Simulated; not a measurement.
Ideal-gas functions of FH2O2Sn, SMILES `[OH][Sn]([OH])[F]` radical at 500 K and 1 bar, from a frequency run at PBE0-D4/def2-TZVP.

Molar mass 171.72 g/mol, point group C1 (symmetry number 1), electronic degeneracy 2, moments of inertia 107.151, 111.344, 175.218 u Å². Harmonic wavenumbers (cm⁻¹, unscaled): 92, 105, 178, 192, 219, 591, 600, 606, 813, 841, 3853, 3865.

Use S(trans) = R[1.5 ln M + 2.5 ln T − 1.1517]; rotational temperatures θ = 24.2544 K / I; S(rot) = R[ln(√π/σ · √(T³/θAθBθC)) + 1.5]; for each mode x = 1.438777 ν̃/T, S = R[x/(eˣ − 1) − ln(1 − e⁻ˣ)] and H = RT x/(eˣ − 1); 1 cm⁻¹ = 0.0119627 kJ/mol; R = 8.31446 J/(mol·K).

Task: By hand: the entropy, in J/(mol·K).

Result: Translation 183.8. Rotation: θ = 0.2264, 0.2178, 0.1384 K, giving 115.5. Vibration, mode by mode: 19.39, 18.30, 13.97, 13.35, 12.29, 4.83, 4.74, 4.67, 2.92, 2.74, 0.00, 0.00, in all 97.2. Electronic 5.8. Sum 402.3 J/(mol·K).

Task: By hand: H − E and G − E in kJ/mol, counted from the electronic energy.

Result: Zero-point energy ½ × 11955 × 0.0119627 = 71.5; thermal vibration 23.2; translation, rotation and pV give 4 RT = 16.6. H − E = 111.3 kJ/mol, and G − E = 111.3 − 500 × 402.3/1000 = -89.9 kJ/mol.

Vibration gives 24 % of the entropy, 37.7 J/(mol·K) of it from the modes under 150 cm⁻¹: soft modes count most, and the harmonic formula is weakest for them. The sum counts one conformer and one mirror image; others add a mixing term.

Wall-clock times of runs on this molecule (6 atoms): PBE0-D4/def2-TZVP relaxation, 37 s; PBE0-D4/def2-TZVP vibrational analysis, 61 s. They ran on 4 threads of Arm Neoverse V2. The hosts were shared, and the program was a development build.
